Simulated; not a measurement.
Reaction (ligand exchange at a P–N bond): `FC(F)=NP` + `[PH2][GaH2]` → `P[PH][GaH2]` + `N=C(F)F`

Computed with an electronic-structure code on PBE0-D4/def2-TZVP structures; ΔE is electronic, products minus reactants. CCSD(T)/CBS adds triple-zeta CCSD(T) − MP2 to the extrapolated MP2 energy (def2 sets, frozen cores). DFT in def2-TZVPP. For Ga outer-core shells are correlated without core-valence functions, which leaves a few kJ/mol of doubt a bond. Scalar relativity is left out up to krypton. Each species was taken in one conformer, which may not be the lowest.

Problem. Is it downhill or uphill in electronic energy at CCSD(T)/CBS, and by how much? (Best estimate.)

Solution. Computed: Downhill: ΔE = -32.9 kJ/mol.

Problem. What do these levels give: PBE-D4, r2SCANh-D4, r2SCAN0-D4, ωB97M-V, B2PLYP, PBE-QIDH, BLYP, r2SCAN, PBE0, BHLYP, HF/def2-QZVPP, HF/CBS(def2)? (Best estimate.)

Solution. Computed: PBE-D4 -36.6, r2SCANh-D4 -33.2, r2SCAN0-D4 -32.7, ωB97M-V -22.1, B2PLYP -18.3, PBE-QIDH -32.8, BLYP -10.2, r2SCAN -32.6, PBE0 -31.7, BHLYP -8.6, HF/def2-QZVPP 4.9, HF/CBS(def2) 5.1 kJ/mol.

Problem. What do rigid-rotor, harmonic-oscillator terms from PBE0-D4/def2-TZVP frequencies (298.15 K, 1 bar) make of the CCSD(T)/CBS value? (Estimate.)

Solution. The calculation gave: ΔZPE = +8.0 kJ/mol, ΔH = -25.8 kJ/mol, ΔS = -5 J/(mol·K), ΔG = -24.3 kJ/mol.

Largest T1 diagnostic among the species: 0.014.

At CCSD(T), def2-SVP lies +12.8 kJ/mol from the extrapolated value and def2-TZVPP +5.3 kJ/mol. In def2-TZVPP, CCSD(T) changes the Hartree–Fock value by −31.2 kJ/mol (the triples alone add −5.8 kJ/mol) and MP2 changes it by −35.0 kJ/mol.

Wall times of runs on species here (5 to 8 atoms): PBE-D4/def2-TZVPP single point (4 runs), 2 to 2.8 s each; r2SCAN0-D4/def2-TZVPP single point (4 runs), 3.9 to 6 s each; MP2/def2-QZVPP single point (4 runs), 11 to 19 s each; PBE0-D4/def2-TZVP vibrational analysis (4 runs), 53 s to 1.8 min each. They ran on 2 threads of various Arm Neoverse processors. The hosts were shared, so the times are rough. The program was a development build.
